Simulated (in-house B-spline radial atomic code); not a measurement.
Configurations of At4+, with energies counted from [Xe] 4f14 5d10 6s2 (6p1/2)1. All numbers are computed (Dirac-Hartree-Fock, average of each configuration as written; Fermi nucleus of rms radius 5.53912 fm) with a B-spline radial code for spherical atoms, not measured. Energies include first-order Breit, QED and recoil terms.

Occupations are held fixed; configurations that lie above the ionisation limit could autoionise.

```tsv
configuration	E - E(ref) (eV)	highest orbital	its <r> (bohr)
[Xe] 4f14 5d10 6s2 (6p3/2)1	4.4957	6p3/2	2.251
[Xe] 4f14 5d10 (5f7/2)1 6s2	24.01	5f7/2	2.438
[Xe] 4f14 5d10 6s2 10s1	41.77	10s1/2	12.78
[Kr] 4d10 4f14 5s2 (5p1/2)1 (5p3/2)4 5d10 6s2 (6p3/2)1 9s1	191.94	9s1/2	9.041
[Xe] (4f5/2)5 (4f7/2)8 5d10 6s2 (6p3/2)1 (9g7/2)1	258.6	9g7/2	21.98
[Kr] (4d3/2)3 (4d5/2)6 4f14 5s2 5p6 5d10 6s2 (6p3/2)1 (6g7/2)1	578.86	6g7/2	8.616
```

Task: Order these further configurations by energy, lowest first.
A. [Kr] (4d3/2)4 (4d5/2)5 4f14 5s2 5p6 5d10 6s2 (6p3/2)1 (9d3/2)1
B. [Xe] 4f14 5d10 6s1 (6p1/2)1 (7d5/2)1
C. [Xe] 4f14 5d10 6s1 (6p3/2)1 (9d5/2)1
D. [Xe] 4f14 5d10 6s2 8s1
E. [Xe] (4f5/2)6 (4f7/2)7 5d10 (5f5/2)1 6s2 (6p1/2)1

Result: D (32.933 eV), B (44.132 eV), C (57.912 eV), E (223.2 eV), A (552.78 eV).

Task: How far above the reference does [Xe] 4f14 5d10 6s2 (6g9/2)1 lie?

Result: 40.274 eV; its least bound orbital is 6g9/2 with <r> = 8.675 bohr.

Task: How far above the reference does [Xe] 4f14 5d10 6s2 (7f7/2)1 lie?

Result: 38.931 eV; its least bound orbital is 7f7/2 with <r> = 8.151 bohr.

Cost: 14 timed runs behind this took 1.6 to 3.9 s of wall time each (median 1.8 s), on one thread (processor not recorded).
